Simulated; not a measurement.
The numbers below are computed, except where a source is named.
All-electron atom: Lu51+ in [Ar] 3d2.

Code: a radial shooting solver on a logarithmic mesh with Libxc functionals. Model: Dirac Kohn-Sham, PBE, spin-unpolarised, spherical densities, finite nucleus; open shells fill j = l - 1/2 first; Fermi nuclear charge, rms radius 5.37 fm.

Energy parts (eV):
part                      energy
total                 -330717.78
kinetic                375160.26
electron-nucleus      -745294.42
Hartree                 44325.74
exchange-correlation    -4909.36

Orbitals (lengths in bohr, moments of r in powers of bohr; r(max) is where P^2 peaks):
orbital  occ.  eigenvalue (eV)   r(max)       <r^4>  small-component weight
1s1/2       2        -66535.62  0.01213   7.072e-07                7.11e-02
2s1/2       2        -14051.29  0.06927   0.0001035                1.62e-02
2p1/2       2        -13592.34  0.05176  0.00006259                1.62e-02
2p3/2       4        -12459.75  0.05820  0.00008735                1.48e-02
3s1/2       2        -5332.044   0.1888    0.003064                6.01e-03
3p1/2       2        -5151.787   0.1762    0.002616                5.94e-03
3p3/2       4        -4870.574   0.1880    0.003260                5.58e-03
3d3/2       2        -4604.457   0.1453    0.001996                5.40e-03
3d5/2       0        -4539.078   0.1485    0.002135                5.30e-03
4s1/2       0        -2758.004   0.3828     0.03660                2.97e-03
4p1/2       0        -2679.972   0.3748     0.03486                2.92e-03
4p3/2       0        -2574.954   0.3921     0.04087                2.80e-03

The highest occupied level is 3d3/2 at -4604.5 eV. The density falls to 0.001 e/bohr^3 at r = 0.62 bohr. Summed over all electrons, <r^2> = 0.4821 bohr^2, which gives a Langevin (diamagnetic) susceptibility term of -0.382 x 10^-6 cm^3/mol. For comparison, the ionisation energy in NIST's Atomic Spectra Database is 4673 eV (theoretical). In exact Kohn-Sham theory the highest level is minus the ionisation energy, but local and semilocal functionals leave it too shallow, through self-interaction and a potential that decays too fast; potentials with the right tail come closer. The electron density at the nucleus is 1.109e+06 e/bohr^3.

Beside tabulated values, note that spin-unpolarised runs miss the spin-polarisation part of the exchange energy of open shells.

Run time: the calculation behind this took 0.08 s on one thread (processor not recorded).
